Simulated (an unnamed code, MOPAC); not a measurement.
(CF3SiO1.5)8 cube, neutral singlet in the gas phase. The multiplicity was assumed; other spin states weren't computed. The geometry has Oh symmetry (within 0.05 Å) and had no frequency check at the DFT level, so a distortion to lower symmetry isn't ruled out.

Z-matrix (Å, degrees):
```
O
Si 1 1.6549
Si 1 1.6549 2 147.23
O 2 1.6550 1 110.17 3 60.89
Si 4 1.6550 2 146.96 1 -60.46
O 5 1.6549 4 110.17 2 60.48
Si 6 1.6549 5 147.20 4 -60.96
O 3 1.6550 1 110.18 2 60.80
Si 8 1.6550 3 146.88 1 -60.64
O 9 1.6549 8 110.17 3 60.75
Si 10 1.6549 9 147.09 8 -61.05
O 11 1.6550 10 110.18 9 -60.64
Si 12 1.6550 11 147.09 10 60.71
O 13 1.6549 12 110.17 11 -60.73
Si 14 1.6549 13 147.06 12 60.71
O 9 1.6550 10 110.17 11 60.71
O 3 1.6550 1 110.17 2 -60.96
O 15 1.6550 14 110.17 13 60.98
O 11 1.6551 10 110.17 9 61.12
O 5 1.6551 6 110.17 7 60.80
C 13 1.9162 14 108.76 15 179.83
F 21 1.3541 13 110.89 14 -179.52
F 21 1.3541 22 108.02 13 121.70
F 21 1.3541 22 108.02 23 116.62
C 11 1.9162 10 108.75 9 -179.76
F 25 1.3541 11 110.89 10 -179.51
F 25 1.3541 26 108.02 11 -121.70
F 25 1.3541 26 108.02 27 -116.62
C 3 1.9162 1 108.76 2 179.92
F 29 1.3541 3 110.89 1 -179.50
F 29 1.3541 30 108.02 3 121.70
F 29 1.3541 30 108.02 31 116.61
C 7 1.9162 6 108.75 5 -179.86
F 33 1.3541 7 110.90 6 -179.43
F 33 1.3541 34 108.02 7 121.69
F 33 1.3541 34 108.02 35 116.61
C 15 1.9162 14 108.75 13 -179.89
F 37 1.3541 15 110.89 14 -179.30
F 37 1.3541 38 108.02 15 -121.70
F 37 1.3541 38 108.02 39 -116.62
C 2 1.9162 1 108.76 3 -179.99
F 41 1.3541 2 110.89 1 -179.27
F 41 1.3541 42 108.02 2 121.70
F 41 1.3541 42 108.02 43 116.61
C 9 1.9162 10 108.76 11 179.83
F 45 1.3541 9 110.89 10 -179.12
F 45 1.3541 46 108.02 9 121.70
F 45 1.3541 46 108.02 47 116.62
C 5 1.9162 6 108.75 7 179.93
F 49 1.3541 5 110.90 6 -179.10
F 49 1.3541 50 108.02 5 -121.70
F 49 1.3541 50 108.02 51 -116.61
```
Charge 0, multiplicity 1.

All levels are single points at this geometry (PBE-D3(BJ)/def2-SVP); Pople sets use spherical d functions. Orbital energies aren't observables, and empty levels follow the basis.

```csv
level,HOMO (eV),LUMO (eV),gap (eV),dipole (D),"vertical IE, Delta-SCF (eV)"
PBE-D3(BJ)/def2-SVP in the unnamed code,-8.54,-1.87,6.67,0.00,10.05
PBE0-D3(BJ)/def2-SVP in the unnamed code,-10.46,-1.31,9.15,0.00,11.56
AM1 in MOPAC,-11.93,-1.89,10.05,0.00,–
PM3 in MOPAC,-9.84,-0.60,9.23,0.00,–
PM6 in MOPAC,-12.02,-2.44,9.57,0.00,–
PM7 in MOPAC,-12.82,-2.37,10.45,0.00,–
```

The unnamed code is an electronic-structure program.
